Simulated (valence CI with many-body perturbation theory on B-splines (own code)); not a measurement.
**Md94+: what the settings do**

Calculated by relativistic CI+MBPT: five valence electrons over a frozen Dirac-Fock core [He], radial functions for each j: 6 s, 6 p, 5 d, 3 f, 1 g, with the one-electron correlation potential Σ1, the two-electron term Σ2, the three-electron term Σ3, Breit, model QED; selected CI, second order for the rest, scaled by the run's own slope (own B-spline code, finite nucleus).

No measured spectrum was set against this ion. As an estimate, large intervals hold to a few tenths of a per cent, small ones and those within an open d or f shell to about a per cent. Among the levels kept, up to 1900 cm⁻¹ of a level comes from second order outside the variational space, and about a tenth of that is noise between levels of different J, which matters for small intervals.

The reference run has the lowest level (2s^2 2p1/2^2 2p3/2) J=3/2 and an ionisation energy of 32499.7 eV. Its largest variational space holds 9999 state functions.

Levels are named by their leading jj configuration (3d3/2^4 stands for four electrons in 3d with j = 3/2), which in mixed levels can hold well under half, so a name can repeat and another be missing. Letters in brackets count levels of one name in rising energy.

Changed runs:
A. screening of Σ1 on → off
B. scale of Σ2 1 → 0.8
C. scale of Σ1 1 → 0.8; highest l in the core sums 6 → 3
D. scale of Σ1 1 → 3 (bad on purpose)

Excitation energies of the reference run in Ry, and shifts in cm⁻¹:

```tsv
Level	Reference	A	B	C	D
(2s^2 2p1/2 2p3/2^2) J=3/2	466.0	+1.4	-156	-962	+10241
(2s^2 2p1/2 2p3/2^2) J=5/2	467.3	+1.4	-228	-961	+10232
(2s^2 2p1/2 2p3/2^2) J=1/2	474.1	+1.3	-292	-964	+10256
(2s 2p1/2^2 2p3/2^2) J=5/2	508.7	-1.0	+783	+38	-736
(2s 2p1/2^2 2p3/2^2) J=1/2	521.2	-1.0	+853	+35	-711
(2s 2p1/2^2 2p3/2^2) J=3/2	521.3	-1.0	+1178	+37	-725
(2s^2 2p3/2^3) J=3/2	942.5	+2.7	-350	-1925	+20482
(2s 2p1/2 2p3/2^3) J=3/2 [a]	978.9	+0.4	+312	-928	+9540
(2s 2p1/2 2p3/2^3) J=5/2	981.9	+0.4	+436	-925	+9515
(2s 2p1/2 2p3/2^3) J=1/2	990.9	+0.4	+810	-927	+9533
(2s 2p1/2 2p3/2^3) J=3/2 [b]	991.0	+0.4	+699	-927	+9531
(2p1/2^2 2p3/2^3) J=3/2	1038.1	-1.9	+1852	+62	-1321
Ionisation energy (eV)	32499.7	-0.0008	-0.033	-0.053	+0.6
```

Timing: 5 timed runs behind this took 7.8 to 8.3 s of wall time each (median 8 s), on one thread of Arm Neoverse V2. The hosts were shared, so the times are rough.
